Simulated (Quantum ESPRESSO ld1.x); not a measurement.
Cm V, configuration [Xe] 4f14 5d10 5f6 6s1.5 6p6 7s0.5 (fractional occupations, a model configuration). All-electron calculation, Dirac Kohn-Sham, relativistic LDA (MacDonald-Vosko exchange, VWN5 correlation), spin-unpolarised, spherical densities, point nucleus; open shells fill j = l - 1/2 first. Program: ld1.x of Quantum ESPRESSO 7.5.

X-ray form factor f0, the Fourier transform of the density (f0(0) = 92):

sin(theta)/lambda (1/angstrom),f0 (electrons)
0.05,91.113
0.1,88.636
0.15,85.024
0.2,80.795
0.25,76.378
0.3,72.060
0.4,64.281
0.5,57.816
0.6,52.431
0.8,43.870
1,37.368
1.25,31.120
1.5,26.132
2,18.958

Timing: the calculation behind this took 1.7 s (wall time) on one thread (processor not recorded).
